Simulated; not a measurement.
**Nudged elastic band run: AlBClH4N**

The input (input.yaml):

```yaml
crystal:
  periodic: [false, false, false]
  atoms:
    - { symbol: Al, position_ang: [-1.249935, 0.675745, -0.628779] }
    - { symbol: "N", position_ang: [0.460747, 0.296426, -0.105988] }
    - { symbol: B, position_ang: [0.842447, -0.829574, 0.656459] }
    - { symbol: Cl, position_ang: [2.544726, -1.100199, 1.107455] }
    - { symbol: H, position_ang: [-2.406437, -0.325967, -0.195365] }
    - { symbol: H, position_ang: [-1.444084, 2.003049, -1.491285] }
    - { symbol: H, position_ang: [1.228854, 0.927149, -0.369748] }
    - { symbol: H, position_ang: [0.023682, -1.646628, 1.02726] }
basis:
  gaussian: { orbitals: def2-SVP }
hamiltonian:
  xc: pbe
neb:
  order_check: false
  images: 7
  f_tol: 0.03
  max_iterations: 60
  initial_path: idpp
  final_atoms:
    - { symbol: Al, position_ang: [-1.2497882, 0.67383838, -0.62825045] }
    - { symbol: "N", position_ang: [0.46293275, 0.29721614, -0.10944082] }
    - { symbol: B, position_ang: [0.84271736, -0.8261108, 0.657864] }
    - { symbol: Cl, position_ang: [2.54397088, -1.103065, 1.10871147] }
    - { symbol: H, position_ang: [-1.44700042, 1.99491547, -1.50013218] }
    - { symbol: H, position_ang: [-2.40538672, -0.32348754, -0.1826611] }
    - { symbol: H, position_ang: [1.23167992, 0.92477675, -0.3787901] }
    - { symbol: H, position_ang: [0.02087444, -1.63808241, 1.03270817] }
```

Launched with:

```bash
$ dft run input.yaml --threads 1 --pin off --max-ram 2048MiB --backend cpu --events-out ev --progress --plain --runs-dir out
```

Output, in part (warnings, iteration lines, the closing report on the highest movable image, with atoms numbered from 0):

```
NEB end point (image 0): max|allowed force component| = 3.654e-3 eV/Å (the criterion of neb.relax_end_points is 1.000e-2)
NEB end point (image 8): max|allowed force component| = 5.191e-3 eV/Å (the criterion of neb.relax_end_points is 1.000e-2)
NEB iter   1: max|band force component| = 7.782e-1 eV/Å  barrier→ = 0.3496 eV  barrier← = 0.3496 eV  Δτ_max = 0.1580 Å  (234 SCF iters)
NEB iter   2: max|band force component| = 6.188e-1 eV/Å  barrier→ = 0.3016 eV  barrier← = 0.3015 eV  Δτ_max = 0.1472 Å  (187 SCF iters)
NEB iter   3: max|band force component| = 6.143e-1 eV/Å  barrier→ = 0.2965 eV  barrier← = 0.2964 eV  Δτ_max = 0.0536 Å  (185 SCF iters)
NEB iter   4: max|band force component| = 1.453e-1 eV/Å  barrier→ = 0.2678 eV  barrier← = 0.2678 eV  CI = image 4  Δτ_max = 0.0289 Å  (184 SCF iters)
NEB iter   5: max|band force component| = 1.271e-1 eV/Å  barrier→ = 0.2639 eV  barrier← = 0.2639 eV  CI = image 4  Δτ_max = 0.1175 Å  (181 SCF iters)
NEB iter   6: max|band force component| = 1.207e-1 eV/Å  barrier→ = 0.2528 eV  barrier← = 0.2528 eV  CI = image 4  Δτ_max = 0.0667 Å  (184 SCF iters)
NEB iter   7: max|band force component| = 1.011e-1 eV/Å  barrier→ = 0.2466 eV  barrier← = 0.2466 eV  CI = image 4  Δτ_max = 0.1087 Å  (185 SCF iters)
NEB iter   8: max|band force component| = 6.047e-2 eV/Å  barrier→ = 0.2350 eV  barrier← = 0.2350 eV  CI = image 4  Δτ_max = 0.2000 Å  (185 SCF iters)
NEB iter   9: max|band force component| = 3.286e-1 eV/Å  barrier→ = 0.2097 eV  barrier← = 0.2096 eV  CI = image 4  Δτ_max = 0.1001 Å  (186 SCF iters)
NEB iter  10: max|band force component| = 2.852e-1 eV/Å  barrier→ = 0.1941 eV  barrier← = 0.1940 eV  CI = image 3  Δτ_max = 0.1012 Å  (184 SCF iters)
NEB iter  11: max|band force component| = 3.249e-1 eV/Å  barrier→ = 0.1928 eV  barrier← = 0.1927 eV  CI = image 5  Δτ_max = 0.0502 Å  (185 SCF iters)
NEB iter  12: max|band force component| = 1.864e-1 eV/Å  barrier→ = 0.1906 eV  barrier← = 0.1906 eV  CI = image 3  Δτ_max = 0.0500 Å  (191 SCF iters)
NEB iter  13: max|band force component| = 1.524e-1 eV/Å  barrier→ = 0.1877 eV  barrier← = 0.1877 eV  CI = image 3  Δτ_max = 0.0501 Å  (190 SCF iters)
NEB iter  14: max|band force component| = 6.041e-2 eV/Å  barrier→ = 0.1870 eV  barrier← = 0.1869 eV  CI = image 3  Δτ_max = 0.0170 Å  (192 SCF iters)
NEB iter  15: max|band force component| = 3.707e-2 eV/Å  barrier→ = 0.1869 eV  barrier← = 0.1868 eV  CI = image 3  Δτ_max = 0.0205 Å  (176 SCF iters)
NEB iter  16: max|band force component| = 1.710e-2 eV/Å  barrier→ = 0.1868 eV  barrier← = 0.1868 eV  CI = image 3  Δτ_max = 0.0000 Å  (353 SCF iters)
Total energy: -21333.82309399 eV, -784.0035381196 hartree
Atom 0 at    -1.117788     0.434860    -0.683320 Å, force    -0.000812     0.000065    -0.000786 eV/Å
Atom 1 at     0.673616     0.012072    -0.525059 Å, force     0.004534    -0.002691     0.010126 eV/Å
Atom 2 at     0.742636    -0.468117     0.781571 Å, force     0.007319     0.000262    -0.002337 eV/Å
Atom 3 at     2.219930    -0.827347     1.695470 Å, force    -0.007600     0.000648    -0.004410 eV/Å
Atom 4 at    -2.183019    -0.744942    -0.766484 Å, force     0.000375    -0.000256     0.000924 eV/Å
Atom 5 at    -1.517661     1.975982    -0.813537 Å, force    -0.000354    -0.000301    -0.000147 eV/Å
Atom 6 at     1.520994     0.247971    -1.047231 Å, force    -0.001471     0.001335    -0.003053 eV/Å
Atom 7 at    -0.338707    -0.630478     1.358598 Å, force    -0.001990     0.000937    -0.000318 eV/Å
Dipole moment:     0.012624     0.141314    -0.325427 e Å
```

It converged. The profile has 2 maxima (images 3, 5) with wells between them (image 4): this band takes more than one step, which may be the mechanism or a detour left from its start path. A vibrational analysis at the climbing image gives one clearly imaginary mode, 171i cm⁻¹: a first-order saddle point.

Final band (atoms are numbered from 1 in the order of the input):

```csv
image,path coordinate (Å),energy (kJ/mol),dihedral H5–Al1–N2–B3 (°)
0,0.00,0.0,0
1,0.66,3.8,-28
2,1.32,12.6,-51
3,1.98,18.0,-71
4,2.71,13.8,-91
5,3.43,17.4,-109
6,4.15,14.5,-125
7,4.87,4.7,-149
8,5.60,0.0,-180
```

The run took 4.4 min on 1 thread of Arm Neoverse V1, on a shared host, peak memory 0.12 GiB.
